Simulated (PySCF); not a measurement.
H$_{5}$InO$_{4}$, singlet, at a GFN2-xTB geometry (such geometries of metal compounds can be far from the true shape) (all electrons, no relativity), with bond 7-6 at 2.4 times its length; CASSCF(6,6)/STO-3G in PySCF.

Here is a job for PySCF.
```python
from pyscf import gto, scf, mcscf
import numpy

mol = gto.Mole()
mol.atom = '''
    In    0.14111914   -0.09339987   -0.09521127
    O     1.01104299    1.63693301   -0.25195585
    H     1.95911494    1.52513465   -0.24190365
    O     1.24053138   -1.58938630    0.47685754
    H     0.69516766   -2.33772578    0.71137381
    O    -1.51228324   -0.50128886   -1.06563549
    H    -1.18548515   -1.79354911   -2.92750468
    O    -1.36543355    0.93228420    1.35437956
    H    -2.10656782    0.76496263    0.75708544
    H    -1.07729584    1.83561626    1.17104480
'''
mol.basis = 'sto-3g'
mol.verbose = 4
mol.build()

mf = scf.RHF(mol)
mf.kernel()
mc = mcscf.CASSCF(mf, 6, 6)
mc.fix_spin_(ss=0.0)
mc = mc.newton()
mc.kernel()
occ = numpy.linalg.eigvalsh(mc.fcisolver.make_rdm1(mc.ci, mc.ncas, mc.nelecas))[::-1]
ss = mc.fcisolver.spin_square(mc.ci, mc.ncas, mc.nelecas)[0]
print('natural occupations', occ.round(4), ' <S^2>', round(ss, 4))
```

The log (banner, timings and long lists left out):

```
PySCF version 2.14.0

[INPUT] verbose = 4
[INPUT] num. atoms = 10
[INPUT] num. electrons = 86
[INPUT] charge = 0
[INPUT] spin (= nelec alpha-beta = 2S) = 0
[INPUT] symmetry False subgroup None
[INPUT] Mole.unit = angstrom
[INPUT] Symbol           X                Y                Z      unit          X                Y                Z       unit  Magmom
[...]
nuclear repulsion = 558.474417544719
number of shells = 28
number of NR pGTOs = 156
number of NR cGTOs = 52
basis = sto-3g
ecp = {}

******** <class 'pyscf.scf.hf.RHF'> ********
method = RHF
initial guess = minao
damping factor = 0
level_shift factor = 0
DIIS = <class 'pyscf.scf.diis.CDIIS'>
diis_start_cycle = 1
diis_space = 8
diis_damp = 0
SCF conv_tol = 1e-09
SCF conv_tol_grad = None
SCF max_cycles = 50
direct_scf = True
direct_scf_tol = 1e-13
Set gradient conv threshold to 3.16228e-05
Initial guess from minao.
init E= -5965.20748467238
[...]
cycle= 1 E= -5980.23807731266  delta_E=  -15  |g|= 0.822  |ddm|= 3.79
[...]
cycle= 2 E= -5980.10445453576  delta_E= 0.134  |g|= 1.16  |ddm|= 3.22
[...]
cycle= 3 E= -5980.77832652849  delta_E= -0.674  |g|= 0.244  |ddm|= 1.75
[...]
cycle= 4 E= -5980.81226032798  delta_E= -0.0339  |g|= 0.0543  |ddm|= 0.43
[...]
cycle= 5 E= -5980.81552422908  delta_E= -0.00326  |g|= 0.0301  |ddm|= 0.171
[...]
cycle= 6 E= -5980.81656769427  delta_E= -0.00104  |g|= 0.0236  |ddm|= 0.0596
[...]
cycle= 7 E= -5980.81841124254  delta_E= -0.00184  |g|= 0.0205  |ddm|= 0.126
[...]
cycle= 8 E= -5980.82260380137  delta_E= -0.00419  |g|= 0.0211  |ddm|= 0.446
[...]
cycle= 9 E= -5980.82327812219  delta_E= -0.000674  |g|= 0.0161  |ddm|=  0.1
[...]
cycle= 10 E= -5980.82394002994  delta_E= -0.000662  |g|= 0.00665  |ddm|= 0.163
[...]
cycle= 11 E= -5980.82409481454  delta_E= -0.000155  |g|= 0.0097  |ddm|= 0.118
[...]
cycle= 12 E= -5980.8241560401  delta_E= -6.12e-05  |g|= 0.00125  |ddm|= 0.0359
[...]
cycle= 13 E= -5980.82415814018  delta_E= -2.1e-06  |g|= 0.00113  |ddm|= 0.0103
[...]
cycle= 14 E= -5980.82416036267  delta_E= -2.22e-06  |g|= 0.000928  |ddm|= 0.00661
[...]
cycle= 15 E= -5980.82416288063  delta_E= -2.52e-06  |g|= 0.000249  |ddm|= 0.00937
[...]
cycle= 16 E= -5980.82416309867  delta_E= -2.18e-07  |g|= 0.000145  |ddm|= 0.00321
[...]
cycle= 17 E= -5980.8241631289  delta_E= -3.02e-08  |g|= 1.89e-05  |ddm|= 0.00114
[...]
cycle= 18 E= -5980.82416312939  delta_E= -4.88e-10  |g|= 5.62e-06  |ddm|= 8.42e-05
[...]
Extra cycle  E= -5980.82416312943  delta_E= -4.09e-11  |g|= 3.68e-06  |ddm|= 1.51e-05
[...]
converged SCF energy = -5980.82416312943
[...]
internal_rotation = False
******** <class 'pyscf.fci.addons.SpinPenaltyFCISolver'> ********
max. cycles = 50
conv_tol = 1e-08
davidson only = True
linear dependence = 1e-12
level shift = 0.001
max iter space = 12
nroots = 1
pspace_size = 400
spin = None

WARN: SO-CASSCF (Second order CASSCF) is an experimental feature. Its performance is bad for large systems.

CASCI E = -5981.02824420434  dE = -5981.0282  S^2 = 0.0000000
Set conv_tol_grad to 0.000316228
macro 1 (18 JK  13 micro), CASSCF E = -5981.04810635585  dE = -0.01986  |grad|=0.276  S^2 = 0.0000000
macro 2 (10 JK  6 micro), CASSCF E = -5981.0537352075  dE = -0.005629  |grad|=0.0471  S^2 = 0.0000000
macro 3 (22 JK  17 micro), CASSCF E = -5981.05447554972  dE = -0.0007403  |grad|=0.0302  S^2 = 0.0000000
macro 4 (11 JK  7 micro), CASSCF E = -5981.05530004252  dE = -0.0008245  |grad|=0.0112  S^2 = 0.0000000
macro 5 (11 JK  7 micro), CASSCF E = -5981.05650334345  dE = -0.001203  |grad|=0.00968  S^2 = 0.0000000
macro 6 (11 JK  7 micro), CASSCF E = -5981.05885143228  dE = -0.002348  |grad|=0.0106  S^2 = 0.0000000
macro 7 (11 JK  7 micro), CASSCF E = -5981.06338816035  dE = -0.004537  |grad|=0.0169  S^2 = 0.0000000
macro 8 (11 JK  7 micro), CASSCF E = -5981.06978134501  dE = -0.006393  |grad|=0.0238  S^2 = 0.0000000
macro 9 (11 JK  7 micro), CASSCF E = -5981.07493180848  dE = -0.00515  |grad|=0.0177  S^2 = 0.0000000
macro 10 (11 JK  7 micro), CASSCF E = -5981.07684264503  dE = -0.001911  |grad|=0.0058  S^2 = 0.0000000
macro 11 (8 JK  4 micro), CASSCF E = -5981.0770084454  dE = -0.0001658  |grad|=0.00215  S^2 = 0.0000000
macro 12 (6 JK  2 micro), CASSCF E = -5981.07702952095  dE = -2.108e-05  |grad|=0.00113  S^2 = 0.0000000
macro 13 (24 JK  15 micro), CASSCF E = -5981.07703130945  dE = -1.789e-06  |grad|=0.000262  S^2 = 0.0000000
macro 14 (20 JK  14 micro), CASSCF E = -5981.0770338767  dE = -2.567e-06  |grad|=9.51e-05  S^2 = 0.0000000
macro 15 (16 JK  12 micro), CASSCF E = -5981.07703416771  dE = -2.91e-07  |grad|=8.84e-05  S^2 = 0.0000000
macro 16 (1 JK  0 micro), CASSCF E = -5981.07703416772  dE = -1.273e-11  |grad|=2.82e-05  S^2 = 0.0000000
newton CASSCF converged in 16 macro (40 KF 162 Hx) steps
CASSCF canonicalization
Density matrix diagonal elements [1.9712371  1.96295562 1.20856213 0.77591762 0.03931558 0.04201195]
CASSCF energy = -5981.07703416772
CASCI E = -5981.07703416772  E(CI) = -7.86963499531794  S^2 = 0.0000000
natural occupations [1.9736 1.9704 1.2125 0.7876 0.0301 0.0258]  <S^2> 0.0
```
